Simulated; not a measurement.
Reactions of `B[SiH2][GeH3]`.

Calculated with an electronic-structure code (gas phase, PBE0-D4/def2-TZVP geometries, no zero-point term in ΔE). CCSD(T)/CBS adds triple-zeta CCSD(T) − MP2 to the extrapolated MP2 energy (def2 sets, frozen cores). This one scheme is used for every species. DFT in def2-TZVPP. For Ga, Ge outer-core shells are correlated without core-valence functions, which leaves a few kJ/mol of doubt a bond. Scalar relativity is left out up to krypton. Each species was taken in one conformer, which may not be the lowest. Close contacts that the SMILES don't draw, and that count in the energies: Ga···O 2.32 Å in `C[CH](O)[GaH2]`; O···Ga 2.40 Å in `C[CH]([GaH2])O[SiH2][GeH3]`.

| reaction | r2SCAN-D4 (eV) | HF/CBS(def2) (eV) |
| --- | --- | --- |
| `B[SiH2][GeH3]` + `[OH][AlH][OH]` → `B[O][AlH][OH]` + `[SiH3][GeH3]` | -1.61 | -1.88 |
| `B[SiH2][GeH3]` + `C[Si](O)(O)O` → `BO[Si](C)(O)O` + `[SiH3][GeH3]` | -1.52 | -1.75 |
| `B[SiH2][GeH3]` + H₂S → `S[SiH2][GeH3]` + BH₃ | -0.59 | -0.76 |
| `B[SiH2][GeH3]` + `C[SiH](F)N[SiH3]` → `C[SiH](F)[GeH3]` + `B[SiH2]N[SiH3]` | 0.54 | 0.43 |
| `B[SiH2][GeH3]` + `NB(O)Cl` → `BOB(N)Cl` + `[SiH3][GeH3]` | -1.34 | -1.57 |
| `B[SiH2][GeH3]` + `CB(F)CCl` → `ClC[SiH2][GeH3]` + `BB(C)F` | 0.34 | 0.23 |
| `B[SiH2][GeH3]` + `C=CCC(F)Cl` → `BCC(F)Cl` + `C=C[SiH2][GeH3]` | -0.47 | -0.58 |
| `B[SiH2][GeH3]` + `C[CH](O)[GaH2]` → `C[CH]([GaH2])O[SiH2][GeH3]` + BH₃ | -0.81 | -1.21 |
| `B[SiH2][GeH3]` + `O=CC#CF` → `B[SiH]([GeH3])C=O` + `C#CF` | 0.12 | 0.16 |
| `B[SiH2][GeH3]` + `CC(=O)O[SiH3]` → `BOC(C)=O` + `[SiH3][SiH2][GeH3]` | -0.53 | -0.46 |

(1) Give the CCSD(T)/CBS values in the same order. (Estimate.)

Largest T1 diagnostic: 0.015, for `B[SiH]([GeH3])C=O`.

Answers

(1) The program gave: -1.61, -1.55, -0.65, 0.51, -1.39, 0.27, -0.49, -0.95, 0.04, -0.52 eV.

Wall times of runs on species here (3 to 17 atoms): PBE0-D4/def2-TZVPP single point (28 runs), 0.25 to 8.5 s each on 2 to 4 threads, plus one NVIDIA H100 GPU for 2 of the runs; CCSD(T)/def2-TZVPP single point (28 runs), 0.3 s to 6.4 min each on 2 to 4 threads, plus one NVIDIA H100 GPU for 3 of the runs. They ran on various AMD EPYC, Arm Neoverse and Intel Xeon processors (where recorded). Some hosts and some GPUs were shared with other jobs. The program was a development build.
